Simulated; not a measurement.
Consider the ligand exchange at a B–Se bond: `C[Se]B(F)F` + HBr → `FB(F)Br` + `C[SeH]`.

Gas-phase electronic energies from the program, PBE0-D4/def2-TZVP geometries. CCSD(T)/CBS is the MP2 limit (def2-TZVPP, def2-QZVPP) plus CCSD(T) − MP2 in def2-TZVPP, frozen cores. Functionals use def2-TZVPP. HSE06 is defined as in plane-wave codes. For Br, Se outer-core shells are correlated without core-valence functions, which leaves a few kJ/mol of doubt a bond. Scalar relativity is left out up to krypton. One conformer a species, not always the lowest.

`C[Se]B(F)F`:

Cartesian coordinates in Å:
```
C 0.934 -0.612 -0.690
Se 0.529 -0.225 1.180
B -1.121 0.742 0.911
F -1.627 0.949 -0.292
F -1.780 1.219 1.949
H 1.856 -1.190 -0.689
H 1.078 0.315 -1.239
H 0.131 -1.197 -1.130
```

HBr:

```xyz
2

Br    0.062    0.037    0.707
H    -0.062   -0.037   -0.707
```

`FB(F)Br`:

Cartesian coordinates in Å:
```
F 0.348 -1.056 -0.830
B 0.134 -0.048 -0.022
F 1.151 0.515 0.579
Br -1.634 0.590 0.273
```

`C[SeH]`:

Cartesian coordinates in Å:
```
C -0.373 0.235 0.321
Se 0.742 -1.233 -0.309
H 0.243 1.058 0.677
H -0.954 -0.164 1.152
H -1.049 0.567 -0.463
H 1.392 -0.463 -1.377
```

| level | ΔE (eV) |
| --- | --- |
| r2SCAN-D4 | -0.05 |
| B97M-V | -0.08 |
| HSE06-D4 | -0.05 |
| BHLYP-D4 | -0.07 |
| CCSD(T)/def2-SVP | -0.08 |
| SCS-MP2/def2-TZVPP | -0.08 |
| SCS-MP2/def2-QZVPP | -0.08 |
| MP2/CBS(def2) | -0.06 |

Q: What does CCSD(T)/CBS give? (Estimate.)

A: the program gave: -0.05 eV. The listed levels differ from it by 0.00, -0.03, 0.00, -0.02, -0.03, -0.03, -0.03, -0.01 eV.

Largest T1 diagnostic among the species: 0.011.

Leaving LDA and LC-ωPBE aside and taking each functional with its dispersion term where it has one, the values, not all of them listed here, spread over 0.05 eV, from B2PLYP to revPBE-D4. LDA lies +0.04 eV from PBE without D4. The D4 term adds +0.03 eV with B3LYP and +0.02 eV with PBE0; it sums over pairs of atoms, weighted by their polarisabilities, and B3LYP, whose exchange is more repulsive, gets the larger term.

B3LYP here is the variant with VWN-RPA as its local correlation; programs differ in this.

CCSD(T)/CBS has its own doubt, a few kJ/mol and more with outer-core shells, so smaller differences from it don't rank the levels.

Wall times of runs on species here (2 to 8 atoms): revPBE-D4/def2-TZVPP single point (4 runs), 0.59 to 1.6 s each; LC-wPBE/def2-TZVPP single point (3 runs), 0.55 to 2.2 s each; BHLYP-D4/def2-TZVPP single point (4 runs), 0.4 to 2.5 s each; B97M-V/def2-TZVPP single point (4 runs), 1.4 to 7.5 s each; PBE0-D4/def2-TZVP relaxation (4 runs), 2.5 to 24 s each; PBE0-D4/def2-TZVP vibrational analysis (4 runs), 3.5 s to 1.8 min each. They ran on 2 to 4 threads of various AMD EPYC and Arm Neoverse processors (where recorded). Some hosts were shared with other jobs. The program was a development build.
